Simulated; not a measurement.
Results at the PBE0-D4/def2-TZVP geometry: size of the dipole moment (ωB97M-V/def2-TZVPP) 1.76 D; LUMO energy (PBE0/def2-TZVPP) -0.06 eV; size of the dipole moment (PBE/def2-TZVPP) 1.68 D.

Each molecule was computed in one conformer, which needn't be the lowest.

Task: Which molecule gave them?
A. `C[C@@H]1[O][Ge@@H]1[OH]`
B. `BCC(O)[SiH3]`
C. `BNB(C)N`
D. `O=C(O)[CH2][GeH3]`

Result: D. The others give `C[C@@H]1[O][Ge@@H]1[OH]`: 1.97, -0.47, 1.79; `BCC(O)[SiH3]`: 1.34, -1.24, 1.22; `BNB(C)N`: 1.36, -0.33, 1.49.

Wall time of a run on species here: PBE0-D4/def2-TZVP vibrational analysis, 2.9 min. It ran on 4 threads of Arm Neoverse V1. Shared host; development build.
